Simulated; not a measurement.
The same ligand exchange along the group F, Cl, Br.

Computed with an electronic-structure code on PBE0-D4/def2-TZVP structures; ΔE is electronic, products minus reactants. CCSD(T)/CBS is the MP2 limit (def2-TZVPP, def2-QZVPP) plus CCSD(T) − MP2 in def2-TZVPP, frozen cores. This one scheme is used for every species. For Br outer-core shells are correlated without core-valence functions, which leaves a few kJ/mol of doubt a bond. Scalar relativity is left out up to krypton. Each species was taken in one conformer, which may not be the lowest.

```tsv
reaction	CCSD(T)/CBS(def2) (eV)
`CO[Si](C)(O)F` + NH₃ → `CO[Si](C)(N)F` + H₂O	0.49
`CO[Si](C)(O)Cl` + NH₃ → `CO[Si](C)(N)Cl` + H₂O	0.46
`CO[Si](C)(O)Br` + NH₃ → `CO[Si](C)(N)Br` + H₂O	?
```

Fill in the missing values. (Best estimate.)

Computed: `CO[Si](C)(O)Br` + NH₃ → `CO[Si](C)(N)Br` + H₂O: +0.46 eV.

Largest T1 diagnostic: 0.011, for `CO[Si](C)(O)F`.

Wall times of runs on species here: PBE0-D4/def2-TZVP relaxation (8 runs), 0.8 to 51 s each. They ran on 2 threads of AMD EPYC 7R13 (where recorded), plus one NVIDIA H100 GPU for 6 of the runs. Some shared hosts and GPUs; development build.
